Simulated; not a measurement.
Reactions of AlBFH4N, SMILES `[NH2][AlH][BH]F`.

Calculated with an electronic-structure code (gas phase, PBE0-D4/def2-TZVP geometries, no zero-point term in ΔE). CCSD(T)/CBS adds triple-zeta CCSD(T) − MP2 to the extrapolated MP2 energy (def2 sets, frozen cores). This one scheme is used for every species, atoms too. Functionals use def2-TZVPP. B3LYP here is the variant with VWN-RPA as its local correlation; programs differ in this. No spin–orbit coupling; open shells (•) take unrestricted orbitals. Spin–orbit coupling would lower the free atoms: a little for Al, B, F. Bonds to As are less sure, by a few kJ/mol each and by 10 to 20 or more in all where they break to atoms, as the def2 sets lack core-valence functions. Scalar relativity is left out up to krypton. Each species was taken in one conformer, which may not be the lowest. Close contacts that the SMILES don't draw, and that count in the energies: Cl···Al 2.70 Å in `[NH2][AlH][CH2]Cl`; H···B 1.32 Å in `CB[BH][AlH][NH2]`.

| reaction | CCSD(T)/CBS(def2) (kcal/mol) |
| --- | --- |
| `[NH2][AlH][BH]F` + `C[CH]([AlH2])CCl` → `C[CH]([AlH2])BF` + `[NH2][AlH][CH2]Cl` | -26.5 |
| `[NH2][AlH][BH]F` + H₂O → `[NH2][AlH][OH]` + `BF` | -42.1 |
| `[NH2][AlH][BH]F` + `BO` → `B[O][AlH][NH2]` + `BF` | -42.6 |
| `[NH2][AlH][BH]F` + H–F → `F[BH][AlH][F]` + NH₃ | -21.0 |
| `[NH2][AlH][BH]F` + `BC` → `CB[BH][AlH][NH2]` + H–F | ? |
| `[NH2][AlH][BH]F` + `C=N` → `C=N[BH][AlH][NH2]` + H–F | -1.2 |
| `[NH2][AlH][BH]F` → Al• + B• + F• + 4 H• + N• | ? |
| `[NH2][AlH][BH]F` + `C=NC=O` → `C=[N][AlH][NH2]` + `O=CBF` | -22.0 |
| `[NH2][AlH][BH]F` + `OCF` → `FBOCF` + `[NH2][AlH2]` | -43.3 |
| `[NH2][AlH][BH]F` + `O[SiH2][AsH2]` → `FB[AsH2]` + `[NH2][AlH][SiH2]O` | ? |

Problem. Fill in the missing values. (Best estimate.)

Solution. The calculation gave: `[NH2][AlH][BH]F` + `BC` → `CB[BH][AlH][NH2]` + H–F: +14.2 kcal/mol; `[NH2][AlH][BH]F` → Al• + B• + F• + 4 H• + N•: +642.6 kcal/mol; `[NH2][AlH][BH]F` + `O[SiH2][AsH2]` → `FB[AsH2]` + `[NH2][AlH][SiH2]O`: -4.0 kcal/mol.

Largest T1 diagnostic: 0.018, for Al•.

Wall times of runs on species here (2 to 13 atoms): PBE0-D4/def2-TZVPP single point (25 runs), 0.15 to 4.8 s each; PBE0-D4/def2-TZVP relaxation (25 runs), 0.76 to 91 s each; CCSD(T)/def2-TZVPP single point (25 runs), 0.25 s to 3.9 min each; PBE0-D4/def2-TZVP vibrational analysis (23 runs), 0.8 s to 2.9 min each. They ran on 2 to 4 threads of various AMD EPYC, Arm Neoverse and Intel Xeon processors (where recorded). Some hosts were shared, and the program was a development build.
